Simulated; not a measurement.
Reaction (formal exchange of groups at the Sn–C bond): `F[SiH2][CH2][SnH2][F]` + `COC(C)C` → `CC(C)[O][SnH2][F]` + `CC[SiH2]F`

Isolated molecules relaxed with PBE0-D4/def2-TZVP; ΔE leaves out vibrations. CCSD(T)/CBS adds triple-zeta CCSD(T) − MP2 to the extrapolated MP2 energy (def2 sets, frozen cores). This one scheme is used for every species. Functionals use def2-TZVPP. B3LYP here is the variant with VWN-RPA as its local correlation; programs differ in this. def2 core potentials past Kr. For Sn outer-core shells are correlated without core-valence functions, which leaves a few kJ/mol of doubt a bond. One conformer a species, not always the lowest.

`F[SiH2][CH2][SnH2][F]`:

Z-matrix (Å, degrees):
```
Si
C 1 1.859
F 1 1.606 2 108.3
H 1 1.480 2 111.2 3 -117.4
H 1 1.480 2 111.2 3 117.4
Sn 2 2.130 1 112.1 3 180.0
H 2 1.093 1 109.9 3 59.5
H 2 1.093 1 110.0 3 -59.5
F 6 1.935 2 101.9 1 0.1
H 6 1.703 2 114.8 1 -112.3
H 6 1.702 2 114.7 1 112.5
```

`COC(C)C`:

Cartesian coordinates in Å:
```
C -0.241 -2.006 -0.241
O -0.800 -0.727 -0.347
C -0.072 0.287 0.320
C 1.230 0.617 -0.388
C -0.987 1.488 0.405
H 0.707 -2.100 -0.785
H -0.067 -2.282 0.809
H -0.955 -2.708 -0.673
H 0.157 -0.064 1.340
H 1.755 1.418 0.137
H 1.028 0.948 -1.410
H 1.902 -0.243 -0.431
H -0.503 2.305 0.944
H -1.239 1.839 -0.599
H -1.913 1.228 0.919
```

`CC(C)[O][SnH2][F]`:

Cartesian coordinates in Å:
```
C -1.937 -0.158 -0.421
C -0.484 0.212 -0.208
C 0.328 0.104 -1.485
O 0.034 -0.660 0.788
Sn 1.548 -0.147 1.895
F 3.078 -0.087 0.728
H -2.395 0.489 -1.173
H -2.009 -1.193 -0.763
H -2.498 -0.064 0.510
H -0.442 1.255 0.148
H -0.069 0.770 -2.255
H 0.293 -0.922 -1.861
H 1.375 0.364 -1.310
H 1.364 1.458 2.429
H 1.814 -1.419 2.979
```

`CC[SiH2]F`:

```xyz
11

C     0.134   -1.412    0.087
C    -0.485   -0.083    0.515
Si    0.151    1.386   -0.431
F     1.739    1.505   -0.223
H     1.217   -1.409    0.230
H    -0.272   -2.246    0.664
H    -0.056   -1.619   -0.969
H    -1.574   -0.103    0.386
H    -0.314    0.098    1.582
H    -0.085    1.230   -1.891
H    -0.456    2.653    0.049
```

Is it downhill or uphill in electronic energy at CCSD(T)/CBS, and by how much? (An estimate is asked.)

The calculation gave: Downhill: ΔE = -15.2 kcal/mol.

What do these levels give: r2SCAN-D4, B2PLYP, PBE, r2SCAN, PBE0, B3LYP, SCS-MP2/def2-TZVPP, CCSD(T)/def2-TZVPP, MP2/def2-QZVPP, SCS-MP2/def2-QZVPP, MP2/CBS(def2), CCSD/CBS(def2)? (Best estimate.)

Computed: r2SCAN-D4 -15.0, B2PLYP -15.3, PBE -14.5, r2SCAN -15.0, PBE0 -13.7, B3LYP -15.0, SCS-MP2/def2-TZVPP -15.0, CCSD(T)/def2-TZVPP -14.2, MP2/def2-QZVPP -15.5, SCS-MP2/def2-QZVPP -15.7, MP2/CBS(def2) -15.9, CCSD/CBS(def2) -15.1 kcal/mol.

Largest T1 diagnostic among the species: 0.013.

Wall times of runs on species here (11 to 15 atoms): PBE0-D4/def2-TZVPP single point (4 runs), 3 to 9.5 s each on 2 to 4 threads, plus one NVIDIA H100 GPU for one of the runs; r2SCAN-D4/def2-TZVPP single point (4 runs), 4.6 to 12 s each on 2 to 4 threads, plus one NVIDIA H100 GPU for one of the runs; MP2/def2-QZVPP single point (3 runs), 3.8 to 37 s each on 2 to 4 threads, plus one NVIDIA H100 GPU for 2 of the runs; PBE0-D4/def2-TZVP relaxation (4 runs), 22 to 78 s each on 2 to 4 threads, plus one NVIDIA H100 GPU for 3 of the runs; CCSD(T)/def2-QZVPP single point, 43 s on one NVIDIA H100 GPU, with 2 threads; PBE0-D4/def2-TZVP vibrational analysis (2 runs), 1.7 to 3.2 min each on 2 to 4 threads, plus one NVIDIA H100 GPU for one of the runs. They ran on AMD EPYC 7R13 or Arm Neoverse V2. The hosts and some GPUs were shared, and the program was a development build.
